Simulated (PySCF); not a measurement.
Predicted microwave data (PBE0/pcSseg-1 in PySCF (dipole) on a GFN2-xTB geometry, gas phase) for one isomer of C5H10O3Si:

```
Rotational constants : A = 1901, B = 802.6, C = 770.3 MHz
Dipole components    : |μa| = 1.60 D, |μb| = 1.52 D, |μc| = 0.01 D
Inertial defect      : -239.43 u·Å²
κ                    : -0.94
```

Task: Which structure is it? (One computed conformer of each.)
A. `[CH3:1][O:2][SiH2:3][CH2:4][C:5](=[C:6]=[O:7])[O:8][CH3:9]` with C1–O2–Si3–C4 -179°, O2–Si3–C4–C5 -57°, Si3–C4–C5–C6 133°, C4–C5–O8–C9 170°
B. `[CH2:1]=[CH:2][O:3][SiH2:4][CH2:5][C:6](=[O:7])[O:8][CH3:9]` with C1–C2–O3–Si4 2°, C2–O3–Si4–C5 -179°, O3–Si4–C5–C6 -173°, Si4–C5–C6–O7 97°, C5–C6–O8–C9 176°
C. `[CH3:1][C@@H:2]1[CH2:3][O:4][C:5](=[O:6])[O:7][C@@H:8]1[SiH3:9]` with C1–C2–C3–O4 -175°, C2–C3–O4–C5 24°, C3–O4–C5–O6 -178°, O4–C5–O7–C8 4°
D. `[CH3:1][O:2][CH2:3][C@H:4]1[O:5][CH2:6][C:7](=[O:8])[SiH2:9]1` with C1–O2–C3–C4 174°, O2–C3–C4–O5 -149°, C3–C4–O5–C6 165°, C4–O5–C6–C7 -43°, O5–C6–C7–O8 -166°, C6–C7–Si9–C4 8°
E. `[CH3:1][O:2][C:3](=[O:4])[O:5][C@H:6]1[CH2:7][CH2:8][SiH2:9]1` with C1–O2–C3–O4 -1°, O2–C3–O5–C6 -178°, C3–O5–C6–C7 88°, O5–C6–C7–C8 128°, C6–C7–C8–Si9 -11°, C7–C8–Si9–C6 9°, O5–C6–Si9–C8 -126°

Result: A. It is CO[SiH2]CC(=C=O)OC, a near-prolate asymmetric top, point group C1. The candidates at the same level (rigid rotor, commonest isotopes):

```
                       SMILES  A (MHz)  B (MHz)  C (MHz)  μa (D)  μb (D)  μc (D)  Δ (u·Å²)  point group                        rotor
           C=CO[SiH2]CC(=O)OC     4090    551.0    525.3    0.50    1.54    1.04    -78.62           C1  near-prolate asymmetric top
      COC(=O)O[C@H]1CC[SiH2]1     3865    654.7    611.0    0.50    0.19    0.44    -75.61           C1  near-prolate asymmetric top
C[C@@H]1COC(=O)O[C@@H]1[SiH3]     1929     1220    902.8    6.19    1.87    0.06   -116.60           C1               asymmetric top
           CO[SiH2]CC(=C=O)OC     1901    802.6    770.3    1.60    1.52    0.01   -239.43           C1  near-prolate asymmetric top
      COC[C@H]1OCC(=O)[SiH2]1     3196    802.7    671.1    3.56    0.94    0.33    -34.68           C1               asymmetric top
```

`C=CO[SiH2]CC(=O)OC` has A 115 % too high; `COC(=O)O[C@H]1CC[SiH2]1` has A 103 % too high; `C[C@@H]1COC(=O)O[C@@H]1[SiH3]` has B 52 % too high; `COC[C@H]1OCC(=O)[SiH2]1` has A 68 % too high. No structure here is proved a minimum.

Cost: 5 timed runs behind this (PBE0/pcSseg-1 NMR shielding; inputs of 19 atoms) took 51 s to 2.6 min of wall time each (median 75 s), on one thread of various AMD EPYC, Arm Neoverse and Intel Xeon processors. The hosts were shared, so the times are rough.
